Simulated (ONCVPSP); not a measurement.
# PBEsol ONCV dataset for Pm (Z = 61), scalar-relativistic all-electron reference.

```
Element                 : Pm (Z = 61)
Generator               : ONCVPSP 4.0.1
Type                    : optimised norm-conserving Vanderbilt (ONCV)
Functional              : PBEsol
Relativity              : scalar-relativistic
Frozen core             : [Xe]
Valence charge          : 7
Reference configuration : 4f5 5d0.5 6s1.5
Partial waves           : 6s: rc 4.00 bohr, ncon 4, nbas 9, qcut 1.6 1/bohr, 1 projector; p scattering state at 0.06 Ha: rc 3.25 bohr, ncon 4, nbas 7, qcut 2.8 1/bohr, 2 projectors, debl 4 Ha; 5d: rc 2.55 bohr, ncon 4, nbas 8, qcut 4.5 1/bohr, 3 projectors, debl 3 Ha; 4f: rc 1.00 bohr, ncon 3, nbas 7, qcut 14.2 1/bohr, 3 projectors, debl 3.9 Ha
Local potential         : polynomial inside 0.80 bohr (lpopt 5, dvloc0 0 Ha)
Core correction         : Teter function fitted to the true core (icmod 2), fcfact 0.35
```

Question: Is a potential produced?

Answer: No. ONCVPSP 4.0.1 stopped with "sratom123: lschfb convergence ERROR n,l,iter= 4 3 4": the all-electron bound-state solver failed for one shell.

The ONCVPSP run behind this lasted 0.07 s of wall time on one thread (processor not recorded).
